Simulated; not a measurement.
The gradient vanishes at this geometry of H3Sn (charge +1), reached from a D3h start meant as [SnH3]+. On the way two Sn–H bonds broke and an H–H bond formed, leaving H2 side-on to SnH+ (point group Cs).

```xyz
4

Sn     0.8133    -0.3710    -0.6472
H     -0.0102     0.5214     1.1840
H     -0.1572     1.0954     0.6708
H     -0.6459    -1.2458    -1.2076
```
Charge +1, spin multiplicity 3.

### Question
Minimum or saddle, according to r2SCAN/def2-TZVP with def2 ECPs, unrestricted?

### Answer
Minimum. Vibrational wavenumbers (cm⁻¹): 334, 517, 551, 837, 1311, 3766. At this level the state lies 40.5 kcal/mol above the end found at multiplicity 1, planar D3h [SnH3]+ with three Sn–H bonds. At this point <S²> = 2.01. Spin–orbit coupling is left out, which matters for heavy atoms.
